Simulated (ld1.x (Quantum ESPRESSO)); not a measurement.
# Wu–Cohen PAW dataset for At (Z = 85), scalar-relativistic all-electron reference.

ld1.x (Quantum ESPRESSO) 7.5 input, shortened:

```
&input
   title='At', zed=85., rel=1, dft='WC', iswitch=3,
   config='[Xe] 4f14 5d10 6s2 6p5'
 /
 &inputp
   pseudotype=3, lpaw=.true., tm=.true., lloc=-2, rcloc=1.25,
   nlcc=.true., new_core_ps=.true., rcore=0.50,
   which_augfun='PSQ', rmatch_augfun_nc=.true.
 /
8
6S  1  0   2.00   0.00  1.30  1.75  0.0
6S  1  0   0.00   1.55  1.30  1.75  0.0
6P  2  1   5.00   0.00  1.75  2.30  0.0
6P  2  1   0.00   0.15  1.75  2.30  0.0
5D  3  2  10.00   0.00  1.30  1.80  0.0
5D  3  2   0.00  -0.65  1.30  1.80  0.0
4F  4  3  14.00   0.00  0.80  0.85  0.0
4F  4  3   0.00  -9.00  0.80  0.85  0.0
 &test
   configts(1)='4f14 5d10 6s2 6p5'
 /
```

Question: Is a potential produced?

Answer: No. ld1.x (Quantum ESPRESSO) 7.5 stopped with "compute_chi: chi too large beyond r_c": the function χ = (ε − T − V_loc)φ does not vanish beyond the cutoff radius.

Cost: the calculation behind this lasted 0.12 s of wall time on one thread (processor not recorded).
